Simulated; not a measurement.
Program: an electronic-structure code.

The input (input.yaml):

```yaml
crystal:
  periodic: [false, false, false]
  atoms:
    - { symbol: B, position_ang: [-0.531268, 1.893113, 0.945935] }
    - { symbol: C, position_ang: [-0.627901, 0.572381, 0.116798] }
    - { symbol: C, position_ang: [0.568596, -0.410883, 0.238308] }
    - { symbol: C, position_ang: [0.456601, -1.612727, -0.733877] }
    - { symbol: Cl, position_ang: [0.472297, -1.041892, -2.492438] }
    - { symbol: H, position_ang: [0.488686, 2.252081, 1.406608] }
    - { symbol: H, position_ang: [-1.487461, 2.562742, 1.082436] }
    - { symbol: H, position_ang: [-1.57538, 0.040239, 0.308994] }
    - { symbol: H, position_ang: [-0.696124, 0.889429, -0.946101] }
    - { symbol: H, position_ang: [1.516451, 0.118313, 0.047019] }
    - { symbol: H, position_ang: [0.618201, -0.826943, 1.260758] }
    - { symbol: H, position_ang: [-0.491399, -2.163399, -0.59443] }
    - { symbol: H, position_ang: [1.309201, -2.307254, -0.62511] }
basis:
  gaussian: { orbitals: STO-3G }
hamiltonian:
  xc: r2scan
  dispersion: d4
md:
  timestep: 2.0
  n_steps: 25
  ensemble: nvt_langevin
  initial_velocities: maxwell_boltzmann
  seed: 669830
```

Command:

```bash
$ dft run input.yaml --threads 1 --pin off --max-ram 2048MiB --backend cpu --events-out ev --progress --plain --runs-dir out
```

Q: Does this input run?

A: The program refused the input.

```
Error: invalid value for `md.temperature`: is required — the nvt_* ensembles, npt_langevin and the maxwell_boltzmann velocity draw need a target temperature in K
```

Run time: the r2SCAN-D4/STO-3G dynamics run behind this (13 atoms in its input) lasted 0.03 s of wall time on one thread of Arm Neoverse V1. The host was shared, and the program was a development build.
